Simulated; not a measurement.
## Molecular dynamics of Cl₃GaH₂

The input (input.yaml):

```yaml
crystal:
  periodic: [false, false, false]
  atoms:
    - { symbol: Ga, position_ang: [-0.323606, 0.335625, -0.266097] }
    - { symbol: H, position_ang: [1.355527, 0.064409, -0.360366] }
    - { symbol: Cl, position_ang: [-1.428916, -0.468865, -1.920109] }
    - { symbol: Cl, position_ang: [-0.855267, 2.170691, 0.710871] }
    - { symbol: H, position_ang: [1.126386, -0.692292, 0.448786] }
    - { symbol: Cl, position_ang: [0.125875, -1.409668, 1.386916] }
basis:
  gaussian: { orbitals: def2-SVP }
hamiltonian:
  xc: pbe
  dispersion: d4
md:
  timestep: 0.5
  n_steps: 200
  ensemble: nve
  temperature: 100.0
  initial_velocities: maxwell_boltzmann
  seed: 11037
```

Command:

```bash
$ dft run input.yaml --threads 2 --pin off --max-ram 3072MiB --backend cpu --events-out ev --progress --plain --runs-dir out
```

It starts at the highest image of a converged band, a first-order saddle point between two minima.

Output, in part (step lines, the closing report, with atoms numbered from 0):

```
md step     0: t =     0.00 fs  T =   100.0 K  F+E_penalty+E_count = -89939.40433685 eV  E_kin = 0.051704 eV  conserved = -89939.35263285 eV  (24 SCF iters)
md step     1: t =     0.50 fs  T =    99.5 K  F+E_penalty+E_count = -89939.40406873 eV  E_kin = 0.051437 eV  conserved = -89939.35263195 eV  (29 SCF iters)
md step     2: t =     1.00 fs  T =    98.0 K  F+E_penalty+E_count = -89939.40330579 eV  E_kin = 0.050676 eV  conserved = -89939.35262984 eV  (28 SCF iters)
md step     3: t =     1.50 fs  T =    95.7 K  F+E_penalty+E_count = -89939.40208714 eV  E_kin = 0.049461 eV  conserved = -89939.35262583 eV  (29 SCF iters)
md step     4: t =     2.00 fs  T =    92.6 K  F+E_penalty+E_count = -89939.40047573 eV  E_kin = 0.047855 eV  conserved = -89939.35262073 eV  (29 SCF iters)
md step     5: t =     2.50 fs  T =    88.8 K  F+E_penalty+E_count = -89939.39855248 eV  E_kin = 0.045938 eV  conserved = -89939.35261478 eV  (29 SCF iters)
md step     6: t =     3.00 fs  T =    84.7 K  F+E_penalty+E_count = -89939.39641186 eV  E_kin = 0.043804 eV  conserved = -89939.35260835 eV  (28 SCF iters)
md step     7: t =     3.50 fs  T =    80.4 K  F+E_penalty+E_count = -89939.39415616 eV  E_kin = 0.041554 eV  conserved = -89939.35260182 eV  (29 SCF iters)
[... lines left out ...]
Total energy: -89939.77337763 eV, -3305.2257082599 hartree
Atom 0 at    -0.164651     0.576600    -0.535875 Å, force    -0.545657    -0.274391     0.057333 eV/Å
Atom 1 at     1.367283     0.448015    -0.675427 Å, force     0.251619    -0.048286    -0.101132 eV/Å
Atom 2 at    -1.573963    -0.527022    -1.806336 Å, force     0.333209     0.302119     0.312841 eV/Å
Atom 3 at    -0.999676     2.071829     0.794505 Å, force    -0.010405    -0.118523    -0.135718 eV/Å
Atom 4 at     1.313268    -1.990943     1.409959 Å, force     0.448456    -0.095356    -0.123431 eV/Å
Atom 5 at     0.097050    -1.700579     1.701736 Å, force    -0.477221     0.234437    -0.009893 eV/Å
Dipole moment:     0.617766    -0.317627     0.130691 e Å
```

The steps, from the saved trajectory:

| time (fs) | T (K) | potential energy less start (eV) | conserved less start (meV/atom) |
| --- | --- | --- | --- |
| 0.0 | 100 | 0.000 | 0.00 |
| 3.0 | 85 | 0.008 | 0.00 |
| 6.0 | 62 | 0.020 | 0.01 |
| 9.0 | 60 | 0.021 | 0.01 |
| 12.0 | 73 | 0.014 | 0.00 |
| 15.0 | 84 | 0.008 | 0.00 |
| 18.0 | 92 | 0.004 | 0.01 |
| 21.0 | 103 | -0.001 | 0.00 |
| 24.0 | 101 | -0.001 | 0.00 |
| 27.0 | 101 | 0.000 | 0.01 |
| 30.0 | 138 | -0.020 | 0.00 |
| 33.0 | 168 | -0.035 | 0.01 |
| 36.0 | 214 | -0.059 | 0.00 |
| 39.0 | 258 | -0.082 | 0.00 |
| 42.0 | 312 | -0.109 | 0.00 |
| 45.0 | 349 | -0.129 | 0.00 |
| 48.0 | 392 | -0.151 | 0.00 |
| 51.0 | 444 | -0.178 | 0.00 |
| 54.0 | 485 | -0.199 | 0.00 |
| 57.0 | 524 | -0.219 | 0.01 |
| 60.0 | 575 | -0.246 | 0.00 |
| 63.0 | 605 | -0.261 | 0.01 |
| 66.0 | 644 | -0.281 | 0.00 |
| 69.0 | 664 | -0.292 | 0.01 |
| 72.0 | 687 | -0.304 | 0.00 |
| 75.0 | 701 | -0.311 | 0.01 |
| 78.0 | 732 | -0.327 | -0.01 |
| 81.0 | 734 | -0.328 | 0.01 |
| 84.0 | 771 | -0.347 | -0.01 |
| 87.0 | 778 | -0.351 | 0.01 |
| 90.0 | 801 | -0.362 | -0.01 |
| 93.0 | 807 | -0.365 | 0.01 |
| 96.0 | 824 | -0.374 | -0.01 |
| 99.0 | 808 | -0.366 | 0.01 |

The run went to its last step. The conserved energy stayed within 0.015 meV per atom of its start (net change 0.0033 meV per atom), so the integration is sound. The system heated up, since it started high on the potential surface and ran downhill. A run of 0.1 ps of so small a system gives no equilibrium averages. The orbitals stay closed-shell, which can raise the energy where a bond breaks towards radicals; this wasn't checked here.

The step under study would form Ga1–Cl6, H2–H5 and break Ga1–H2, H5–Cl6. These pairs go: Ga1–Cl6 2.45 → 3.20 Å, H2–H5 1.13 → 3.21 Å, Ga1–H2 1.70 → 1.54 Å, H5–Cl6 1.55 → 1.28 Å. In the last frame they stand as before the step (other bonds may differ from the relaxed reactants and products). It ends as Cl2GaH + ClH. Pairs count as bonded within 1.25 times the sum of covalent radii (0.12 Å more for H–H).

Last frame:

```xyz
6
Properties=species:S:1:pos:R:3
Ga -0.165 0.577 -0.536
H 1.367 0.448 -0.675
Cl -1.574 -0.527 -1.806
Cl -1.000 2.072 0.794
H 1.313 -1.991 1.410
Cl 0.097 -1.701 1.702
```

Run time: 5.7 min on 2 threads of Arm Neoverse V1, with other jobs on the host, peak memory 0.14 GiB.
